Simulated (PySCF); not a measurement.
## Shieldings and the share of exact exchange

Molecule: SMILES C#CC[SiH2]N=C, C4H7NSi.

Bonds (- single, = double, # triple, : aromatic): C1#C2 1.212 Å, C2-C3 1.449 Å, C3-Si4 1.894 Å, Si4-N5 1.753 Å, N5=C6 1.262 Å. C1 carries H7; C3 carries H8, H9; Si4 carries H10, H11; C6 carries H12, H13. H13 is cis to Si4; H12 is trans to Si4.

GIAO shieldings (ppm, equivalent atoms averaged) in PySCF on the PBE0-D3(BJ)/def2-SVP geometry, basis pcSseg-1, gas phase, non-relativistic:

```tsv
functional	exact exchange (%)	σ(C6)	σ(C3)	σ(Si4)
BLYP	0	1.0	169.9	347.4
BP86	0	3.6	174.4	354.5
PBE	0	3.7	174.7	355.1
PBE0	25	6.2	180.4	370.4
mPW1PW91	25	5.7	179.6	369.4
BHandHLYP	50	6.8	181.2	378.3
HF	100	16.7	190.3	412.7
```

(1) Fit each shielding as a line in the percentage of exact exchange.

(2) What does the line predict for B3LYP (20 %), and what does the run give?

Answers

(1) σ(C6) = 2.5 + 0.13 x (rms 1.3 ppm); σ(C3) = 173.8 + 0.17 x (rms 1.9 ppm); σ(Si4) = 352.8 + 0.59 x (rms 3.1 ppm). The functionals also differ in their semilocal parts, which the line can't hold; Hartree–Fock has no correlation at all.

(2) σ(C6): 5.1 predicted, 2.8 computed; σ(C3): 177.2 predicted, 175.0 computed; σ(Si4): 364.6 predicted, 359.5 computed ppm.

Time and hardware: 8 timed runs behind this (inputs of 13 atoms) needed 12 to 21 s of wall time each (median 16 s), on one thread of Arm Neoverse V1. For example: HF/pcSseg-1 NMR shielding, 12 s; mPW1PW91/pcSseg-1 NMR shielding, 15 s; PBE/pcSseg-1 NMR shielding, 20 s; BP86/pcSseg-1 NMR shielding, 21 s. This isn't a like-for-like benchmark. The hosts were shared, so the times are rough.
